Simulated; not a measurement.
Species: Bh. Configuration: [Rn] 5f14 6d5 7s2. All-electron calculation, Dirac Kohn-Sham, HCTH/407, spin-unpolarised, spherical densities, finite nucleus; open shells fill j = l - 1/2 first; Fermi nuclear charge, rms radius 5.97 fm (estimated from 0.836 A^(1/3) + 0.57 fm). Program: a radial shooting solver on a logarithmic mesh with Libxc functionals.

Radial electron density D(r) = 4 pi r^2 rho(r):

r (bohr)   D(r) (e/bohr)
0.0007769          41.68
0.000919           50.25
0.001087           60.15
0.001286           71.45
0.001509           83.51
0.001785           97.42
0.002112           112.4
0.002498           127.9
0.002955           143.4
0.003496           157.9
0.004135           170.4
0.004892           179.7
0.005787           184.8
0.006845           185.0
0.008097           180.6
0.009579           172.7
0.01124            164.3
0.0133             158.2
0.01573            158.4
0.01861            167.0
0.02201            183.0
0.02604            201.2
0.0308             213.3
0.03644            212.7
0.0431             199.3
0.05099            182.7
0.06031            177.2
0.07135            189.7
0.0844             209.8
0.09904            215.6
0.1172             195.4
0.1386             162.5
0.1639             146.5
0.1939             156.5
0.2294             166.5
0.2714             147.7
0.321              106.5
0.3798             73.74
0.4492             64.42
0.5314             65.19
0.6286             59.79
0.7436             47.26
0.8727             34.94
1.032              24.90
1.221              17.38
1.445              11.61
1.709              7.510
2.021              4.885
2.391              3.239
2.829              2.096
3.346              1.234
3.958             0.6327
4.682             0.2847
5.539             0.1104
6.5              0.03499
7.689           0.007459
9.096           0.001153
10.76          0.0001326

D(r) has 5 maxima, at r = 0.00632, 0.0334, 0.0952, 0.228, 0.523 bohr, and minima at 0.0144, 0.0584, 0.165, 0.456 bohr, inside which lie 2.18, 10.64, 30.36, 63.77 electrons.

Time and hardware: the run behind this took 0.31 s on one thread (processor not recorded).
